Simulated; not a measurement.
Am42+, configuration [Kr] 4d10 4f7. Calculated with a radial shooting solver on a logarithmic mesh with Libxc functionals: Dirac Kohn-Sham, relativistic LDA (MacDonald-Vosko exchange, VWN5 correlation), spin-unpolarised, spherical densities, finite nucleus; open shells fill j = l - 1/2 first; Fermi nuclear charge, rms radius 5.9048 fm.

Normalised radial functions P(r) = r R(r) (large component), r in bohr:

r,4d5/2
0.001142,0.0001
0.001475,0.0001
0.001905,0.0003
0.002461,0.0005
0.003179,0.0011
0.004074,0.0022
0.005263,0.0045
0.006798,0.0091
0.008781,0.0181
0.01134,0.0354
0.01465,0.0675
0.01893,0.1251
0.02445,0.2232
0.03158,0.3791
0.0408,0.6038
0.0527,0.8829
0.06808,1.1474
0.08794,1.2528
0.1136,1.0063
0.1467,0.2878
0.1895,-0.7673
0.2429,-1.6805
0.3138,-2.0051
0.4053,-1.5829
0.5236,-0.8295
0.6763,-0.2689
0.8736,-0.0480
1.128,-0.0040
1.458,-0.0001

4d5/2: eigenvalue -2315.6 eV, 1 radial node at r = 0.158 bohr, <r> = 0.321 bohr, 90 % of the charge inside 0.470 bohr.

Run time: the calculation behind this took 0.12 s of wall time on one thread (processor not recorded).
